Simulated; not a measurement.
Reactions of CH$_{3}$ClGeS (`C[S][Ge][Cl]`).

Gas-phase electronic energies from the program, PBE0-D4/def2-TZVP geometries. CCSD(T)/CBS is the MP2 limit (def2-TZVPP, def2-QZVPP) plus CCSD(T) − MP2 in def2-TZVPP, frozen cores. This one scheme is used for every species. Functionals use def2-TZVPP. Triplets are unrestricted, without spin–orbit coupling. def2 core potentials past Kr. For Cd, Ge, I, Mg outer-core shells are correlated without core-valence functions, which leaves a few kJ/mol of doubt a bond. Scalar relativity is left out up to krypton. One conformer a species, not always the lowest.

| reaction | CCSD(T)/CBS(def2) (kJ/mol) |
| --- | --- |
| `C[S][Ge][Cl]` + `COC(C)(C)C` → `CC(C)(C)[O][Ge][Cl]` + `CSC` | -41 |
| `C[S][Ge][Cl]` + `C=C(N)I` → `C=C(I)NC` + `[SH][Ge][Cl]` | ? |
| `C[S][Ge][Cl]` + H₂O → `C[S][Ge][OH]` + HCl | 43 |
| `C[S][Ge][Cl]` → `[CH2]` (triplet) + `[SH][Ge][Cl]` | 428 |
| `C[S][Ge][Cl]` + `C[N](C)[Mg][NH2]` → `C[N](C)[Ge][Cl]` + `C[S][Mg][NH2]` | -59 |
| `C[S][Ge][Cl]` + H–F → `C[S][Ge][F]` + HCl | 17 |
| `C[S][Ge][Cl]` + `FCS` → `C[S][Ge][SH]` + `FCCl` | 35 |
| `C[S][Ge][Cl]` + NH₃ → `C[S][Ge][NH2]` + HCl | 59 |
| `C[S][Ge][Cl]` + `[Cl][Cd][Cl]` → `[Cl][Ge][Cl]` + `C[S][Cd][Cl]` | ? |
| `C[S][Ge][Cl]` + H₂S → `[SH][Ge][Cl]` + CH₃SH | ? |

Question: Fill in the missing values. (Estimate.)

Answer: the program gave: `C[S][Ge][Cl]` + `C=C(N)I` → `C=C(I)NC` + `[SH][Ge][Cl]`: +13.1 kJ/mol; `C[S][Ge][Cl]` + `[Cl][Cd][Cl]` → `[Cl][Ge][Cl]` + `C[S][Cd][Cl]`: +19.9 kJ/mol; `C[S][Ge][Cl]` + H₂S → `[SH][Ge][Cl]` + CH₃SH: +6.7 kJ/mol.

Largest T1 diagnostic: 0.015, for `C[S][Ge][F]`.

Wall-clock times of runs on species here (2 to 18 atoms): PBE0-D4/def2-TZVPP single point (26 runs), 0.15 to 12 s each on 2 to 4 threads, plus one NVIDIA H100 GPU for 2 of the runs; PBE0-D4/def2-TZVP vibrational analysis (21 runs), 0.8 s to 8.3 min each on 2 to 4 threads, plus one NVIDIA H100 GPU for one of the runs. They ran on various AMD EPYC, Arm Neoverse and Intel Xeon processors (where recorded). Some hosts and some GPUs were shared, so the times are rough. The program was a development build.
